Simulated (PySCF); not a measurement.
# Bk²⁺: excitation energy

Bk²⁺ [Rn] 5f9 (high-spin determinant) → Bk²⁺ [Rn] 5f8 7s1, s spin flipped, as a difference of total energies. All numbers are calculated (PySCF 2.14, scalar relativity by spin-free X2C-1e, in cc-pVDZ-X2C (9s8p6d4f1g, 100 functions)). Correlated levels: valence: [Xe] 4f14 5d10 frozen. The calculations carry no spin-orbit coupling.

| method | excitation energy (eV) |
| --- | --- |
| UHF | -0.011 |
| MP2 (valence) | 1.893 |
| SCS-MP2 (valence) | 1.909 |

Question: How much does correlation contribute at MP2 (valence)?

Answer: 1.893 − (-0.011) = 1.904 eV, measured against UHF.

The upper determinant mixes two multiplicities, so it lies between the two terms.

The basis was made for the ground configuration and has no added diffuse functions, so the excitation energy can come out too high.

One determinant can mix LS terms or lose the atom's symmetry, so its energy needn't be that of a pure term.
